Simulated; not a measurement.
Nudged elastic band run: CH$_{3}$OSe, charge +1

Input:

```yaml
crystal:
  periodic: [false, false, false]
  atoms:
    - { symbol: O, position_ang: [-1.002627, -0.354207, -0.022617] }
    - { symbol: C, position_ang: [0.141224, 0.055113, -0.409229] }
    - { symbol: Se, position_ang: [1.463405, 0.50759, 0.731374] }
    - { symbol: H, position_ang: [-1.621635, -0.563219, -0.748503] }
    - { symbol: H, position_ang: [0.363329, 0.147721, -1.485028] }
    - { symbol: H, position_ang: [0.656304, 0.206992, 1.934012] }
total_charge: 1
basis:
  gaussian: { orbitals: def2-SVP }
hamiltonian:
  xc: pbe0
neb:
  order_check: false
  images: 5
  f_tol: 0.05
  max_iterations: 60
  initial_path: idpp
  max_displacement: 0.02
  optimiser: fire
  final_atoms:
    - { symbol: O, position_ang: [-1.01815769, -0.35186528, -0.61043565] }
    - { symbol: C, position_ang: [0.17964857, 0.07139617, -0.61037117] }
    - { symbol: Se, position_ang: [1.31385554, 0.45448442, 0.75006773] }
    - { symbol: H, position_ang: [-1.42987037, -0.50870169, 0.2603613] }
    - { symbol: H, position_ang: [0.58860823, 0.22897545, -1.6210197] }
    - { symbol: H, position_ang: [0.36591573, 0.10570093, 1.83140649] }
```

Run as:

```bash
$ dft run input.yaml --threads 1 --pin off --max-ram 2048MiB --backend cpu --events-out ev --progress --plain --runs-dir out
```

Output, in part (warnings, iteration lines, the closing report on the highest movable image, with atoms numbered from 0):

```
NEB end point (image 0): max|allowed force component| = 9.791e-4 eV/Å (the criterion of neb.relax_end_points is 1.000e-2)
NEB end point (image 6): max|allowed force component| = 1.333e-2 eV/Å (the criterion of neb.relax_end_points is 1.000e-2)
NEB iter   1: max|band force component| = 1.465e0 eV/Å  barrier→ = 1.0343 eV  barrier← = 0.9231 eV  Δτ_max = 0.0200 Å  (180 SCF iters)
NEB iter   2: max|band force component| = 1.235e0 eV/Å  barrier→ = 0.9876 eV  barrier← = 0.8765 eV  Δτ_max = 0.0189 Å  (138 SCF iters)
NEB iter   3: max|band force component| = 2.916e0 eV/Å  barrier→ = 0.9882 eV  barrier← = 0.8771 eV  Δτ_max = 0.0112 Å  (147 SCF iters)
NEB iter   4: max|band force component| = 9.369e-1 eV/Å  barrier→ = 0.9572 eV  barrier← = 0.8461 eV  Δτ_max = 0.0146 Å  (128 SCF iters)
NEB iter   5: max|band force component| = 1.398e0 eV/Å  barrier→ = 0.9617 eV  barrier← = 0.8505 eV  Δτ_max = 0.0013 Å  (129 SCF iters)
NEB iter   6: max|band force component| = 1.120e0 eV/Å  barrier→ = 0.9575 eV  barrier← = 0.8464 eV  Δτ_max = 0.0024 Å  (108 SCF iters)
NEB iter   7: max|band force component| = 6.575e-1 eV/Å  barrier→ = 0.9517 eV  barrier← = 0.8406 eV  Δτ_max = 0.0029 Å  (110 SCF iters)
NEB iter   8: max|band force component| = 4.752e-1 eV/Å  barrier→ = 0.9476 eV  barrier← = 0.8364 eV  CI = image 3  Δτ_max = 0.0027 Å  (115 SCF iters)
NEB iter   9: max|band force component| = 6.558e-1 eV/Å  barrier→ = 0.9469 eV  barrier← = 0.8358 eV  CI = image 3  Δτ_max = 0.0006 Å  (114 SCF iters)
NEB iter  10: max|band force component| = 5.705e-1 eV/Å  barrier→ = 0.9464 eV  barrier← = 0.8353 eV  CI = image 3  Δτ_max = 0.0012 Å  (95 SCF iters)
NEB iter  11: max|band force component| = 4.263e-1 eV/Å  barrier→ = 0.9457 eV  barrier← = 0.8345 eV  CI = image 3  Δτ_max = 0.0016 Å  (101 SCF iters)
NEB iter  12: max|band force component| = 4.127e-1 eV/Å  barrier→ = 0.9449 eV  barrier← = 0.8337 eV  CI = image 3  Δτ_max = 0.0018 Å  (102 SCF iters)
NEB iter  13: max|band force component| = 3.937e-1 eV/Å  barrier→ = 0.9443 eV  barrier← = 0.8331 eV  CI = image 3  Δτ_max = 0.0021 Å  (101 SCF iters)
NEB iter  14: max|band force component| = 3.692e-1 eV/Å  barrier→ = 0.9437 eV  barrier← = 0.8325 eV  CI = image 3  Δτ_max = 0.0025 Å  (104 SCF iters)
NEB iter  15: max|band force component| = 3.394e-1 eV/Å  barrier→ = 0.9429 eV  barrier← = 0.8318 eV  CI = image 3  Δτ_max = 0.0031 Å  (103 SCF iters)
NEB iter  16: max|band force component| = 3.010e-1 eV/Å  barrier→ = 0.9418 eV  barrier← = 0.8306 eV  CI = image 3  Δτ_max = 0.0038 Å  (103 SCF iters)
NEB iter  17: max|band force component| = 2.539e-1 eV/Å  barrier→ = 0.9405 eV  barrier← = 0.8293 eV  CI = image 3  Δτ_max = 0.0047 Å  (107 SCF iters)
NEB iter  18: max|band force component| = 2.110e-1 eV/Å  barrier→ = 0.9393 eV  barrier← = 0.8281 eV  CI = image 3  Δτ_max = 0.0056 Å  (112 SCF iters)
NEB iter  19: max|band force component| = 3.050e-1 eV/Å  barrier→ = 0.9382 eV  barrier← = 0.8270 eV  CI = image 3  Δτ_max = 0.0065 Å  (114 SCF iters)
NEB iter  20: max|band force component| = 1.959e-1 eV/Å  barrier→ = 0.9367 eV  barrier← = 0.8256 eV  CI = image 3  Δτ_max = 0.0074 Å  (113 SCF iters)
NEB iter  21: max|band force component| = 1.463e-1 eV/Å  barrier→ = 0.9354 eV  barrier← = 0.8242 eV  CI = image 3  Δτ_max = 0.0081 Å  (115 SCF iters)
NEB iter  22: max|band force component| = 1.994e-1 eV/Å  barrier→ = 0.9343 eV  barrier← = 0.8231 eV  CI = image 3  Δτ_max = 0.0086 Å  (117 SCF iters)
NEB iter  23: max|band force component| = 1.507e-1 eV/Å  barrier→ = 0.9331 eV  barrier← = 0.8219 eV  CI = image 3  Δτ_max = 0.0007 Å  (120 SCF iters)
NEB iter  24: max|band force component| = 1.386e-1 eV/Å  barrier→ = 0.9330 eV  barrier← = 0.8219 eV  CI = image 3  Δτ_max = 0.0013 Å  (98 SCF iters)
NEB iter  25: max|band force component| = 1.253e-1 eV/Å  barrier→ = 0.9329 eV  barrier← = 0.8218 eV  CI = image 3  Δτ_max = 0.0017 Å  (107 SCF iters)
NEB iter  26: max|band force component| = 1.098e-1 eV/Å  barrier→ = 0.9328 eV  barrier← = 0.8217 eV  CI = image 3  Δτ_max = 0.0022 Å  (99 SCF iters)
NEB iter  27: max|band force component| = 9.105e-2 eV/Å  barrier→ = 0.9327 eV  barrier← = 0.8215 eV  CI = image 3  Δτ_max = 0.0025 Å  (102 SCF iters)
NEB iter  28: max|band force component| = 6.978e-2 eV/Å  barrier→ = 0.9326 eV  barrier← = 0.8214 eV  CI = image 3  Δτ_max = 0.0027 Å  (108 SCF iters)
NEB iter  29: max|band force component| = 6.245e-2 eV/Å  barrier→ = 0.9325 eV  barrier← = 0.8213 eV  CI = image 3  Δτ_max = 0.0032 Å  (108 SCF iters)
NEB iter  30: max|band force component| = 4.961e-2 eV/Å  barrier→ = 0.9323 eV  barrier← = 0.8211 eV  CI = image 3  Δτ_max = 0.0200 Å  (108 SCF iters)
NEB iter  31: max|band force component| = 1.494e-1 eV/Å  barrier→ = 0.9309 eV  barrier← = 0.8198 eV  CI = image 3  Δτ_max = 0.0200 Å  (28 SCF iters)
NEB iter  32: max|band force component| = 1.387e-1 eV/Å  barrier→ = 0.9316 eV  barrier← = 0.8204 eV  CI = image 3  Δτ_max = 0.0200 Å  (132 SCF iters)
NEB iter  33: max|band force component| = 1.786e-1 eV/Å  barrier→ = 0.9319 eV  barrier← = 0.8207 eV  CI = image 3  Δτ_max = 0.0100 Å  (136 SCF iters)
NEB iter  34: max|band force component| = 5.036e-2 eV/Å  barrier→ = 0.9306 eV  barrier← = 0.8195 eV  CI = image 3  Δτ_max = 0.0068 Å  (135 SCF iters)
NEB iter  35: max|band force component| = 9.722e-3 eV/Å  barrier→ = 0.9304 eV  barrier← = 0.8193 eV  CI = image 3  Δτ_max = 0.0000 Å  (247 SCF iters)
Total energy: -68451.67681696 eV, -2515.5527248103 hartree
Atom 0 at    -0.911249    -0.317898    -0.422046 Å, force     0.005264    -0.004021    -0.000652 eV/Å
Atom 1 at     0.257974     0.097555    -0.506143 Å, force    -0.001387     0.001662     0.002274 eV/Å
Atom 2 at     1.383848     0.477921     0.872576 Å, force    -0.000598     0.000370    -0.001776 eV/Å
Atom 3 at    -1.818787    -0.637122    -0.351397 Å, force    -0.003234     0.002438     0.000156 eV/Å
Atom 4 at     0.680308     0.260142    -1.514997 Å, force     0.000275     0.000050    -0.001362 eV/Å
Atom 5 at     0.407907     0.119392     1.922016 Å, force    -0.000320    -0.000499     0.001359 eV/Å
Dipole moment:    -0.817442    -0.283908    -0.303353 e Å
```

The run converged. The band force fell under the threshold earlier too, but the program's further tests of the path sent the band on. Another band between the same ends (5 images) ends at a top of the same energy, where a vibrational analysis finds 2 clearly imaginary modes. Limits of this set-up: the dipole of an ion depends on the origin.

Final band (atoms are numbered from 1 in the order of the input):

| image | path coordinate (Å) | energy (eV) | angle H4–O1–C2 (°) |
| --- | --- | --- | --- |
| 0 | 0.00 | 0.00 | 114 |
| 1 | 0.27 | 0.12 | 126 |
| 2 | 0.54 | 0.56 | 149 |
| 3 | 0.82 | 0.93 | 180 |
| 4 | 1.10 | 0.55 | 147 |
| 5 | 1.38 | 0.18 | 125 |
| 6 | 1.66 | 0.11 | 117 |

Time of the run: 6 min on 1 thread of Arm Neoverse V1, on a shared host, peak memory 0.14 GiB.
